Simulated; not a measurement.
Program: an electronic-structure code. Geometries: PBE0-D4/def2-TZVP. ΔE: electronic, gas phase. CCSD(T)/CBS is the MP2 limit (def2-TZVPP, def2-QZVPP) plus CCSD(T) − MP2 in def2-TZVPP, frozen cores. This one scheme is used for every species. Double bonds are as drawn, so ΔE can hold a change between cis and trans. For Br outer-core shells are correlated without core-valence functions, which leaves a few kJ/mol of doubt a bond. Scalar relativity is left out up to krypton. Each species was taken in one conformer, which may not be the lowest.

Consider the substitution at a C–C bond: `C/C(O)=C/CCl` + HBr → `C/C(O)=C/Br` + `CCl`.

| species | CCSD/CBS(def2) energy (Eh) |
| --- | --- |
| `C/C(O)=C/CCl` | -691.31138 |
| HBr | -2573.91032 |
| `C/C(O)=C/Br` | -2765.60028 |
| `CCl` | -499.61680 |

(1) Work out ΔE.

Largest T1 diagnostic among the species: 0.011.

Answers

(1) ΔE = (-2765.60028) + (-499.61680) − (-691.31138) − (-2573.91032) = 0.00462 Eh = +0.13 eV. CCSD(T)/CBS gives +0.11 eV.

Wall-clock times of runs on species here: MP2/def2-QZVPP single point (2 runs), 8 to 29 s each. They ran on 2 to 4 threads of AMD EPYC 7R13 or Arm Neoverse V1, plus one NVIDIA H100 GPU for one of the runs. Shared hosts and GPUs; development build.
